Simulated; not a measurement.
**Nudged elastic band run: BH4InS3**

The input (input.yaml):

```yaml
crystal:
  periodic: [false, false, false]
  atoms:
    - { symbol: B, position_ang: [-1.437282, -0.27122, -0.524926] }
    - { symbol: In, position_ang: [0.710964, -0.87698, 0.067593] }
    - { symbol: S, position_ang: [2.803205, -2.078536, 0.537982] }
    - { symbol: S, position_ang: [0.608071, 1.563392, 1.153526] }
    - { symbol: S, position_ang: [-1.188196, 1.613023, 0.035924] }
    - { symbol: H, position_ang: [-1.770097, -0.318632, -1.697403] }
    - { symbol: H, position_ang: [-2.17503, -0.782388, 0.302705] }
    - { symbol: H, position_ang: [3.292546, -1.034046, 1.266286] }
    - { symbol: H, position_ang: [-0.755681, 2.139087, -1.158688] }
basis:
  gaussian: { orbitals: def2-SVP }
hamiltonian:
  xc: revpbe
neb:
  order_check: false
  images: 5
  f_tol: 0.05
  max_iterations: 60
  final_atoms:
    - { symbol: B, position_ang: [-0.04471191, -0.19211404, -0.03273524] }
    - { symbol: In, position_ang: [-0.38700163, -2.78652519, -0.42274741] }
    - { symbol: S, position_ang: [1.78587535, -0.85229906, -0.18595574] }
    - { symbol: S, position_ang: [-0.24847082, 1.71784391, 0.33589446] }
    - { symbol: S, position_ang: [-2.22976458, 2.12495989, 0.24110689] }
    - { symbol: H, position_ang: [-0.57353997, -0.4302354, -1.13221626] }
    - { symbol: H, position_ang: [-0.64829438, -0.74748242, 0.90128827] }
    - { symbol: H, position_ang: [2.07878381, -0.99089148, 1.13938542] }
    - { symbol: H, position_ang: [0.35562414, 2.1104438, -0.86102138] }
  initial_path:
    images:
      - { positions_ang: [[-1.437282, -0.27122, -0.524926], [0.710964, -0.87698, 0.067593], [2.803205, -2.078536, 0.537982], [0.608071, 1.563392, 1.153526], [-1.188196, 1.613023, 0.035924], [-1.770097, -0.318632, -1.697403], [-2.17503, -0.782388, 0.302705], [3.292546, -1.034046, 1.266286], [-0.755681, 2.139087, -1.158688]] }
      - { positions_ang: [[-1.38616419, -0.65243647, -0.60902246], [0.80853057, -1.25276706, 0.02375728], [2.39354836, -1.43290627, 0.42637775], [0.79070024, 1.66208222, 0.63469645], [-0.87027312, 1.76610364, 0.43624589], [-1.59080106, -0.35850586, -1.63373357], [-1.96512001, -0.92151429, 0.32362756], [2.56308604, -1.03751153, 1.28591255], [-0.65500684, 2.18115563, -0.90486246]] }
      - { positions_ang: [[-1.33504638, -1.03365294, -0.69311891], [0.90609715, -1.62855412, -0.02007844], [1.98389173, -0.78727653, 0.3147735], [0.97332948, 1.76077243, 0.1158669], [-0.55235024, 1.91918429, 0.83656778], [-1.41150513, -0.39837973, -1.57006414], [-1.75521002, -1.06064059, 0.34455013], [1.83362608, -1.04097706, 1.3055391], [-0.55433268, 2.22322426, -0.65103693]] }
      - { positions_ang: [[-1.28392857, -1.41486941, -0.77721537], [1.00366372, -2.00434119, -0.06391415], [1.57423509, -0.1416468, 0.20316925], [1.15595871, 1.85946265, -0.40296264], [-0.23442735, 2.07226493, 1.23688967], [-1.23220919, -0.43825359, -1.50639471], [-1.54530002, -1.19976688, 0.36547269], [1.10416613, -1.0444426, 1.32516565], [-0.45365852, 2.26529289, -0.39721139]] }
      - { positions_ang: [[-0.87085635, -1.00728429, -0.52905533], [0.5401086, -2.26506919, -0.18352524], [1.64478185, -0.37853089, 0.07346092], [0.68781553, 1.8122564, -0.15667694], [-0.89953976, 2.08982992, 0.90496208], [-1.01265278, -0.43558086, -1.38166856], [-1.24629814, -1.04900539, 0.54407788], [1.42903869, -1.02659222, 1.26323891], [-0.18389764, 2.21367653, -0.55181472]] }
      - { positions_ang: [[-0.45778413, -0.59969916, -0.28089528], [0.07655349, -2.52579719, -0.30313632], [1.7153286, -0.61541497, -0.05624741], [0.21967236, 1.76505016, 0.08960876], [-1.56465217, 2.10739491, 0.57303448], [-0.79309638, -0.43290813, -1.25694241], [-0.94729626, -0.89824391, 0.72268308], [1.75391125, -1.00874185, 1.20131216], [0.08586325, 2.16206016, -0.70641805]] }
      - { positions_ang: [[-0.04471191, -0.19211404, -0.03273524], [-0.38700163, -2.78652519, -0.42274741], [1.78587535, -0.85229906, -0.18595574], [-0.24847082, 1.71784391, 0.33589446], [-2.22976458, 2.12495989, 0.24110689], [-0.57353997, -0.4302354, -1.13221626], [-0.64829438, -0.74748242, 0.90128827], [2.07878381, -0.99089148, 1.13938542], [0.35562414, 2.1104438, -0.86102138]] }
```

Launched with:

```bash
$ dft run input.yaml --threads 2 --pin off --max-ram 3072MiB --backend cpu --events-out ev --progress --plain --runs-dir out
```

Output, in part (warnings, iteration lines):

```
NEB end point (image 0): max|allowed force component| = 1.235e-2 eV/Å (the criterion of neb.relax_end_points is 1.000e-2)
NEB end point (image 6): max|allowed force component| = 1.016e-2 eV/Å (the criterion of neb.relax_end_points is 1.000e-2)
NEB iter   1: max|band force component| = 9.548e1 eV/Å  barrier→ = 40.0445 eV  barrier← = 39.7195 eV  Δτ_max = 0.2000 Å  (565 SCF iters)
NEB iter   2: max|band force component| = 3.215e1 eV/Å  barrier→ = 14.8946 eV  barrier← = 14.5696 eV  Δτ_max = 0.2000 Å  (205 SCF iters)
NEB iter   3: max|band force component| = 1.936e1 eV/Å  barrier→ = 8.2694 eV  barrier← = 7.9444 eV  Δτ_max = 0.2000 Å  (190 SCF iters)
NEB iter   4: max|band force component| = 8.575e0 eV/Å  barrier→ = 4.6749 eV  barrier← = 4.3499 eV  Δτ_max = 0.2000 Å  (185 SCF iters)
NEB iter   5: max|band force component| = 4.411e0 eV/Å  barrier→ = 3.8470 eV  barrier← = 3.5220 eV  Δτ_max = 0.2000 Å  (178 SCF iters)
NEB iter   6: max|band force component| = 2.075e0 eV/Å  barrier→ = 3.4345 eV  barrier← = 3.1095 eV  Δτ_max = 0.2000 Å  (173 SCF iters)
NEB iter   7: max|band force component| = 1.714e0 eV/Å  barrier→ = 3.1235 eV  barrier← = 2.7985 eV  Δτ_max = 0.2000 Å  (177 SCF iters)
NEB iter   8: max|band force component| = 1.355e0 eV/Å  barrier→ = 3.0248 eV  barrier← = 2.6998 eV  Δτ_max = 0.2000 Å  (180 SCF iters)
NEB iter   9: max|band force component| = 1.775e0 eV/Å  barrier→ = 3.0449 eV  barrier← = 2.7199 eV  Δτ_max = 0.1006 Å  (164 SCF iters)
NEB iter  10: max|band force component| = 7.214e-1 eV/Å  barrier→ = 2.9830 eV  barrier← = 2.6580 eV  Δτ_max = 0.2000 Å  (160 SCF iters)
NEB iter  11: max|band force component| = 3.825e-1 eV/Å  barrier→ = 2.9095 eV  barrier← = 2.5845 eV  CI = image 3  Δτ_max = 0.2000 Å  (164 SCF iters)
NEB iter  12: max|band force component| = 1.140e0 eV/Å  barrier→ = 2.9894 eV  barrier← = 2.6644 eV  CI = image 3  Δτ_max = 0.1004 Å  (161 SCF iters)
NEB iter  13: max|band force component| = 7.436e-1 eV/Å  barrier→ = 2.9497 eV  barrier← = 2.6247 eV  CI = image 3  Δτ_max = 0.2000 Å  (155 SCF iters)
NEB iter  14: max|band force component| = 5.632e-1 eV/Å  barrier→ = 2.9174 eV  barrier← = 2.5925 eV  CI = image 3  Δτ_max = 0.2000 Å  (164 SCF iters)
NEB iter  15: max|band force component| = 3.833e-1 eV/Å  barrier→ = 2.8937 eV  barrier← = 2.5687 eV  CI = image 3  Δτ_max = 0.1640 Å  (160 SCF iters)
NEB iter  16: max|band force component| = 2.071e0 eV/Å  barrier→ = 2.8845 eV  barrier← = 2.5595 eV  CI = image 3  Δτ_max = 0.0833 Å  (162 SCF iters)
NEB iter  17: max|band force component| = 4.641e-1 eV/Å  barrier→ = 2.8780 eV  barrier← = 2.5530 eV  CI = image 3  Δτ_max = 0.1417 Å  (157 SCF iters)
NEB iter  18: max|band force component| = 3.108e-1 eV/Å  barrier→ = 2.8742 eV  barrier← = 2.5493 eV  CI = image 3  Δτ_max = 0.1619 Å  (155 SCF iters)
NEB iter  19: max|band force component| = 3.389e-1 eV/Å  barrier→ = 2.8700 eV  barrier← = 2.5451 eV  CI = image 3  Δτ_max = 0.0820 Å  (155 SCF iters)
NEB iter  20: max|band force component| = 2.008e-1 eV/Å  barrier→ = 2.8697 eV  barrier← = 2.5447 eV  CI = image 3  Δτ_max = 0.0819 Å  (156 SCF iters)
NEB iter  21: max|band force component| = 1.663e-1 eV/Å  barrier→ = 2.8678 eV  barrier← = 2.5429 eV  CI = image 3  Δτ_max = 0.0818 Å  (157 SCF iters)
NEB iter  22: max|band force component| = 1.316e-1 eV/Å  barrier→ = 2.8689 eV  barrier← = 2.5440 eV  CI = image 3  Δτ_max = 0.0817 Å  (154 SCF iters)
NEB iter  23: max|band force component| = 9.178e-2 eV/Å  barrier→ = 2.8691 eV  barrier← = 2.5441 eV  CI = image 3  Δτ_max = 0.1634 Å  (156 SCF iters)
NEB iter  24: max|band force component| = 1.108e-1 eV/Å  barrier→ = 2.8655 eV  barrier← = 2.5406 eV  CI = image 3  Δτ_max = 0.0822 Å  (156 SCF iters)
NEB iter  25: max|band force component| = 1.019e-1 eV/Å  barrier→ = 2.8681 eV  barrier← = 2.5431 eV  CI = image 3  Δτ_max = 0.0409 Å  (153 SCF iters)
NEB iter  26: max|band force component| = 9.952e-2 eV/Å  barrier→ = 2.8669 eV  barrier← = 2.5419 eV  CI = image 3  Δτ_max = 0.0204 Å  (155 SCF iters)
NEB iter  27: max|band force component| = 7.279e-2 eV/Å  barrier→ = 2.8660 eV  barrier← = 2.5410 eV  CI = image 3  Δτ_max = 0.0204 Å  (155 SCF iters)
NEB iter  28: max|band force component| = 6.578e-2 eV/Å  barrier→ = 2.8653 eV  barrier← = 2.5403 eV  CI = image 3  Δτ_max = 0.0408 Å  (155 SCF iters)
NEB iter  29: max|band force component| = 5.902e-2 eV/Å  barrier→ = 2.8641 eV  barrier← = 2.5391 eV  CI = image 3  Δτ_max = 0.0408 Å  (153 SCF iters)
NEB iter  30: max|band force component| = 7.680e-2 eV/Å  barrier→ = 2.8631 eV  barrier← = 2.5381 eV  CI = image 3  Δτ_max = 0.0204 Å  (155 SCF iters)
NEB iter  31: max|band force component| = 8.596e-2 eV/Å  barrier→ = 2.8627 eV  barrier← = 2.5378 eV  CI = image 3  Δτ_max = 0.0204 Å  (154 SCF iters)
NEB iter  32: max|band force component| = 9.181e-2 eV/Å  barrier→ = 2.8632 eV  barrier← = 2.5383 eV  CI = image 3  Δτ_max = 0.0204 Å  (153 SCF iters)
NEB iter  33: max|band force component| = 8.751e-2 eV/Å  barrier→ = 2.8640 eV  barrier← = 2.5391 eV  CI = image 3  Δτ_max = 0.0204 Å  (154 SCF iters)
NEB iter  34: max|band force component| = 9.245e-2 eV/Å  barrier→ = 2.8642 eV  barrier← = 2.5392 eV  CI = image 3  Δτ_max = 0.0409 Å  (154 SCF iters)
NEB iter  35: max|band force component| = 9.408e-2 eV/Å  barrier→ = 2.8633 eV  barrier← = 2.5383 eV  CI = image 3  Δτ_max = 0.0408 Å  (153 SCF iters)
NEB iter  36: max|band force component| = 1.515e-1 eV/Å  barrier→ = 2.8646 eV  barrier← = 2.5396 eV  CI = image 3  Δτ_max = 0.0409 Å  (155 SCF iters)
NEB iter  37: max|band force component| = 1.666e-1 eV/Å  barrier→ = 2.8655 eV  barrier← = 2.5405 eV  CI = image 3  Δτ_max = 0.0409 Å  (155 SCF iters)
NEB iter  38: max|band force component| = 1.845e-1 eV/Å  barrier→ = 2.8650 eV  barrier← = 2.5400 eV  CI = image 3  Δτ_max = 0.0820 Å  (154 SCF iters)
NEB iter  39: max|band force component| = 3.334e-1 eV/Å  barrier→ = 2.8785 eV  barrier← = 2.5535 eV  CI = image 3  Δτ_max = 0.0819 Å  (153 SCF iters)
NEB iter  40: max|band force component| = 3.930e-1 eV/Å  barrier→ = 2.8986 eV  barrier← = 2.5737 eV  CI = image 3  Δτ_max = 0.1630 Å  (151 SCF iters)
NEB iter  41: max|band force component| = 3.535e-1 eV/Å  barrier→ = 2.9019 eV  barrier← = 2.5770 eV  CI = image 3  Δτ_max = 0.1625 Å  (152 SCF iters)
NEB iter  42: max|band force component| = 5.535e-1 eV/Å  barrier→ = 3.0101 eV  barrier← = 2.6852 eV  CI = image 3  Δτ_max = 0.0819 Å  (150 SCF iters)
NEB iter  43: max|band force component| = 5.518e-1 eV/Å  barrier→ = 3.0396 eV  barrier← = 2.7146 eV  CI = image 3  Δτ_max = 0.1664 Å  (151 SCF iters)
NEB iter  44: max|band force component| = 8.565e-1 eV/Å  barrier→ = 2.9947 eV  barrier← = 2.6697 eV  CI = image 3  Δτ_max = 0.1629 Å  (157 SCF iters)
NEB iter  45: max|band force component| = 8.132e-1 eV/Å  barrier→ = 2.9597 eV  barrier← = 2.6347 eV  CI = image 3  Δτ_max = 0.2000 Å  (156 SCF iters)
NEB iter  46: max|band force component| = 8.178e-1 eV/Å  barrier→ = 2.9673 eV  barrier← = 2.6424 eV  CI = image 3  Δτ_max = 0.1329 Å  (156 SCF iters)
NEB iter  47: max|band force component| = 1.008e0 eV/Å  barrier→ = 3.0583 eV  barrier← = 2.7334 eV  CI = image 3  Δτ_max = 0.1970 Å  (156 SCF iters)
NEB iter  48: max|band force component| = 1.009e0 eV/Å  barrier→ = 3.0516 eV  barrier← = 2.7267 eV  CI = image 3  Δτ_max = 0.1984 Å  (167 SCF iters)
NEB iter  49: max|band force component| = 3.574e-1 eV/Å  barrier→ = 2.8429 eV  barrier← = 2.5180 eV  CI = image 3  Δτ_max = 0.1981 Å  (163 SCF iters)
NEB iter  50: max|band force component| = 4.819e-1 eV/Å  barrier→ = 2.8267 eV  barrier← = 2.5017 eV  CI = image 3  Δτ_max = 0.1014 Å  (160 SCF iters)
NEB iter  51: max|band force component| = 2.722e-1 eV/Å  barrier→ = 2.8419 eV  barrier← = 2.5169 eV  CI = image 3  Δτ_max = 0.1267 Å  (150 SCF iters)
NEB iter  52: max|band force component| = 3.800e-1 eV/Å  barrier→ = 2.8524 eV  barrier← = 2.5274 eV  CI = image 3  Δτ_max = 0.1444 Å  (150 SCF iters)
NEB iter  53: max|band force component| = 5.363e-1 eV/Å  barrier→ = 2.8739 eV  barrier← = 2.5490 eV  CI = image 3  Δτ_max = 0.2000 Å  (151 SCF iters)
NEB iter  54: max|band force component| = 6.938e-1 eV/Å  barrier→ = 2.9053 eV  barrier← = 2.5804 eV  CI = image 3  Δτ_max = 0.2000 Å  (159 SCF iters)
NEB iter  55: max|band force component| = 3.696e-1 eV/Å  barrier→ = 2.8327 eV  barrier← = 2.5077 eV  CI = image 3  Δτ_max = 0.1999 Å  (165 SCF iters)
NEB iter  56: max|band force component| = 3.206e-1 eV/Å  barrier→ = 2.8322 eV  barrier← = 2.5072 eV  CI = image 3  Δτ_max = 0.1007 Å  (157 SCF iters)
NEB iter  57: max|band force component| = 2.905e-1 eV/Å  barrier→ = 2.8260 eV  barrier← = 2.5011 eV  CI = image 3  Δτ_max = 0.1973 Å  (153 SCF iters)
NEB iter  58: max|band force component| = 4.053e-1 eV/Å  barrier→ = 2.8332 eV  barrier← = 2.5083 eV  CI = image 3  Δτ_max = 0.1956 Å  (154 SCF iters)
NEB iter  59: max|band force component| = 1.964e-1 eV/Å  barrier→ = 2.8112 eV  barrier← = 2.4863 eV  CI = image 3  Δτ_max = 0.1192 Å  (154 SCF iters)
NEB iter  60: max|band force component| = 2.966e-1 eV/Å  barrier→ = 2.8097 eV  barrier← = 2.4847 eV  CI = image 3  Δτ_max = 0.1962 Å  (150 SCF iters)
Error: NEB band did not converge after 60 iterations: max|band force component| = 2.97e-1 eV/Å (threshold 5.0e-2); raise `neb.max_iterations` in a new run, which can start from the last band evaluated (`neb.initial_path`, with `crystal.atoms` and `neb.final_atoms` set to its first and last images), …
```

It did not converge within its limit. The band didn't meet its force threshold, so its energies are provisional: the largest band force was still 0.30 eV/Å, and over the last iterations the top moved between 2.81 and 2.83 eV. Neighbouring images lie up to 3.8 Å apart, so the band is torn or far too coarse. Inner images lie below an end point, which means an intermediate or an end that isn't the lowest structure nearby. The orbitals stay closed-shell, which can raise the energy where a bond breaks towards radicals; this wasn't checked here.

Final band (atoms are numbered from 1 in the order of the input):

```tsv
image	path coordinate (Å)	energy (eV)	B1–S5 (Å)	In2–S4 (Å)	S5–H9 (Å)
0	0.00	0.00	1.98	2.67	1.38
1	2.30	0.55	1.98	2.81	1.37
2	4.60	1.71	2.10	4.28	1.36
3	6.90	2.81	4.40	4.58	1.37
4	10.74	-0.22	3.31	4.61	2.66
5	14.57	-0.46	3.30	3.52	2.76
6	18.41	0.32	3.20	4.57	2.81
```

The run took 5 min on 2 threads of AMD EPYC 9R45 96-Core Processor (Zen 5), with other jobs on the host, peak memory 0.2 GiB.
